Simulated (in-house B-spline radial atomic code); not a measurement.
Whole-atom quantities along the 43-electron series, configuration [Kr] 4d7. Computed with a B-spline radial code for spherical atoms: non-relativistic Hartree-Fock, average of the configuration, point nuclei.

This level leaves out relativity, spin-orbit splitting included, which matters for heavy ions.

```json
{"ion": "Fm57+", "Z": "100", "E/Z² (Eh)": "-2.8822", "Σ<r²> (bohr²)": "1.8431", "n(0)/Z³ (bohr⁻³)": "0.724", "Lamb diamagnetic shielding (ppm)": "11180.2", "repulsion over attraction": "0.084814"}
{"ion": "Md58+", "Z": "101", "E/Z² (Eh)": "?", "Σ<r²> (bohr²)": "?", "n(0)/Z³ (bohr⁻³)": "?", "Lamb diamagnetic shielding (ppm)": "?", "repulsion over attraction": "?"}
{"ion": "No59+", "Z": "102", "E/Z² (Eh)": "-2.8927", "Σ<r²> (bohr²)": "1.7518", "n(0)/Z³ (bohr⁻³)": "0.72445", "Lamb diamagnetic shielding (ppm)": "11426.5", "repulsion over attraction": "0.083312"}
{"ion": "Lr60+", "Z": "103", "E/Z² (Eh)": "-2.8978", "Σ<r²> (bohr²)": "1.7086", "n(0)/Z³ (bohr⁻³)": "0.72467", "Lamb diamagnetic shielding (ppm)": "11549.7", "repulsion over attraction": "0.08258"}
{"ion": "Rf61+", "Z": "104", "E/Z² (Eh)": "-2.9028", "Σ<r²> (bohr²)": "1.6671", "n(0)/Z³ (bohr⁻³)": "0.72489", "Lamb diamagnetic shielding (ppm)": "11672.9", "repulsion over attraction": "0.08186"}
{"ion": "Db62+", "Z": "105", "E/Z² (Eh)": "-2.9077", "Σ<r²> (bohr²)": "1.627", "n(0)/Z³ (bohr⁻³)": "0.72511", "Lamb diamagnetic shielding (ppm)": "11796.1", "repulsion over attraction": "0.081152"}
{"ion": "Sg63+", "Z": "106", "E/Z² (Eh)": "?", "Σ<r²> (bohr²)": "?", "n(0)/Z³ (bohr⁻³)": "?", "Lamb diamagnetic shielding (ppm)": "?", "repulsion over attraction": "?"}
{"ion": "Bh64+", "Z": "107", "E/Z² (Eh)": "-2.9173", "Σ<r²> (bohr²)": "1.5512", "n(0)/Z³ (bohr⁻³)": "0.72552", "Lamb diamagnetic shielding (ppm)": "12042.4", "repulsion over attraction": "0.079772"}
{"ion": "Hs65+", "Z": "108", "E/Z² (Eh)": "?", "Σ<r²> (bohr²)": "?", "n(0)/Z³ (bohr⁻³)": "?", "Lamb diamagnetic shielding (ppm)": "?", "repulsion over attraction": "?"}
{"ion": "Mt66+", "Z": "109", "E/Z² (Eh)": "-2.9266", "Σ<r²> (bohr²)": "1.4806", "n(0)/Z³ (bohr⁻³)": "0.72592", "Lamb diamagnetic shielding (ppm)": "12288.8", "repulsion over attraction": "0.078437"}
{"ion": "Ds67+", "Z": "110", "E/Z² (Eh)": "-2.9312", "Σ<r²> (bohr²)": "1.4471", "n(0)/Z³ (bohr⁻³)": "0.72612", "Lamb diamagnetic shielding (ppm)": "12412", "repulsion over attraction": "0.077786"}
```

(1) Fill in the row of Md58+.

(2) Fill in the row of Sg63+.

(3) Fill in the row of Hs65+.

(4) With what power of Z does the column «Σ<r²> (bohr²)» change over this range?

Results:

(1) E/Z² (Eh): -2.8875; Σ<r²> (bohr²): 1.7966; n(0)/Z³ (bohr⁻³): 0.72423; Lamb diamagnetic shielding (ppm): 11303.3; repulsion over attraction: 0.084056.

(2) E/Z² (Eh): -2.9126; Σ<r²> (bohr²): 1.5884; n(0)/Z³ (bohr⁻³): 0.72532; Lamb diamagnetic shielding (ppm): 11919.3; repulsion over attraction: 0.080457.

(3) E/Z² (Eh): -2.922; Σ<r²> (bohr²): 1.5152; n(0)/Z³ (bohr⁻³): 0.72572; Lamb diamagnetic shielding (ppm): 12165.6; repulsion over attraction: 0.079099.

(4) A fit of the logarithm of its size against log Z from Z = 100 to 110 has slope -2.54. Unscreened non-relativistic hydrogenic orbitals would give -2.

Run times: 11 timed runs behind this took 0.04 to 0.07 s of wall time each (median 0.07 s), on one thread (processor not recorded).
